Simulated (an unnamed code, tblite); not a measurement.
Cost and result up the ladder for Cu(NCMe)(SMe) (C3H6CuNS) (12 atoms). Charge 0, multiplicity 1. Geometry: r2SCAN-D4/def2-SVP.

```xyz
12

Cu   -0.5597   -0.9145   -0.3150
N    -0.6844    0.8839   -0.0883
C    -0.7625    2.0380    0.0576
C    -0.8652    3.4692    0.2381
H    -1.9073    3.7912    0.0878
H    -0.2257    3.9962   -0.4872
H    -0.5535    3.7508    1.2560
S    -0.4856   -3.0211   -0.6028
C     1.2400   -3.4169   -0.1108
H     1.9816   -2.9122   -0.7491
H     1.3786   -4.5031   -0.2268
H     1.4435   -3.1616    0.9405
```

The unnamed code on 4 threads of Arm Neoverse V2 on a shared host; xTB runs through tblite. Times are rough, summed over both states, and most runs start from the orbitals of an earlier one. PBE0-D4/def2-TZVP serves as the yardstick here, not as an exact answer. Differences are given only for rows in sets of like size (and for xTB, whose basis is part of the method), since another set adds its own error. The other state is a doublet.

The xTB rows come from tblite. HSE06 is defined as in plane-wave codes, on full-range PBE exchange. Correlated methods freeze 18 core orbitals. The rows differ in basis, and correlated rows in double-zeta sets carry the largest basis error.

Correlated methods converge slowly with the basis, most of all in double-zeta sets.

Raw xTB energies of ions are shifted by several eV.

```
                           level  functions  wall time  vertical IE (eV)  difference from PBE0-D4/def2-TZVP (eV)                                   remarks
                        GFN1-xTB         46          –             12.63                                    5.72                                         –
                        GFN2-xTB         40          –             11.68                                    4.77                                         –
                PBE-D4/def2-TZVP        242      8.2 s              6.94                                    0.04                                         –
               PBE0-D4/def2-TZVP        242       16 s              6.90                                    0.00                                         –
HSE06-D4/def2-TZVP (with forces)        242       18 s              6.90                                   -0.01                                         –
                CCSD(T)/def2-SVP        135    1.8 min              6.44                                       –  test for broken spin undecided (singlet)
```
